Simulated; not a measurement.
Values are calculated unless marked as measured or tabulated.
All-electron atom: Db2+ in [Rn] 5f14 7s(up 0.5, down 0.5) 6d(up 1, down 1) (fractional occupations, a model configuration). Level of theory: scalar-relativistic Kohn-Sham, PBE, spin-polarised, spherical densities, finite nucleus; Fermi nuclear charge, rms radius 5.96 fm (estimated from 0.836 A^(1/3) + 0.57 fm) (a radial shooting solver on a logarithmic mesh with Libxc functionals).

Radial electron density D(r) = 4 pi r^2 rho(r):

```
   r/bohr * D(r) (the largest magnitude, 213, reaches the edge; | marks zero)
 0.001219 |              *
 0.001419 |                *
 0.001665 |                   *
 0.001939 |                      *
 0.002275 |                         *
 0.002648 |                            *
 0.003108 |                                *
 0.003618 |                                  *
 0.004212 |                                     *
 0.004943 |                                       *
 0.005754 |                                        *
 0.006753 |                                        *
 0.007861 |                                       *
 0.009226 |                                      *
  0.01074 |                                    *
   0.0126 |                                  *
  0.01467 |                                  *
  0.01722 |                                    *
  0.02004 |                                        *
  0.02352 |                                             *
  0.02738 |                                                   *
  0.03188 |                                                      *
  0.03741 |                                                      *
  0.04355 |                                                   *
  0.05111 |                                              *
   0.0595 |                                           *
  0.06982 |                                             *
  0.08129 |                                                 *
  0.09539 |                                                      *
    0.111 |                                                    *
   0.1303 |                                            *
   0.1517 |                                     *
   0.1766 |                                   *
   0.2073 |                                       *
   0.2413 |                                         *
   0.2831 |                                   *
   0.3296 |                          *
   0.3868 |                 *
   0.4503 |               *
   0.5285 |               *
   0.6152 |              *
    0.722 |            *
   0.8405 |         *
   0.9863 |      *
    1.148 |    *
    1.337 |   *
    1.569 | *
    1.826 |*
    2.143 |*
    2.495 *
    2.928 *
    3.408 *
        4 *
    4.656 *
    5.464 *
    6.361 *
    7.465 *
```

D(r) has 5 maxima, at r = 0.00633, 0.0345, 0.0993, 0.236, 0.546 bohr, and minima at 0.0138, 0.0614, 0.171, 0.465 bohr, inside which lie 1.79, 10.66, 30.32, 63.03 electrons.

Time and hardware: the run behind this needed 0.48 s of wall time on one thread (processor not recorded).
